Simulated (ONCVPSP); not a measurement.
# Pseudopotential generation for iron (Fe): ONCV, PBEsol, scalar-relativistic.

* Element: Fe
* Generator: ONCVPSP 4.0.1
* Type: optimised norm-conserving Vanderbilt (ONCV)
* Functional: PBEsol
* Relativity: scalar-relativistic
* Frozen core: [Ne]
* Valence charge: 16
* Reference configuration: 3s2 3p6 3d6 4s1.5 4p0.5
* Partial waves: 3s+4s: rc 1.60 bohr, ncon 3, nbas 7, qcut 7.1 1/bohr, 2 projectors; 3p+4p: rc 1.80 bohr, ncon 4, nbas 8, qcut 7.2 1/bohr, 2 projectors; 3d: rc 1.60 bohr, ncon 5, nbas 9, qcut 11.8 1/bohr, local
* Local potential: the d channel
* Core correction: Teter function, fcfact 2, rcfact 1.1

Results:

| Property | Result |
| --- | --- |
| Cutoffs needed | 49 Ha and 56 Ha (the cutoffs (Ha) at which the residual kinetic energy of the hardest occupied pseudo-wave falls to 1 and 0.1 mHa per electron) |
| Ghost test | ghosts flagged at negative energy: s at -1011.9 eV; no localised positive-energy state flagged; a true bound ghost makes a file unfit for plane-wave use |
| Largest excitation error | -12 meV (all-electron minus pseudo) for 3s2 3p6 3d7 4s0 4p0, out of 4 test configurations |
| rms error of d²Exc/dni dnj | 3.08 mHa without and 1.56 mHa with the model core |

Generation and tests took about 3.4 s on one core of a shared server CPU.
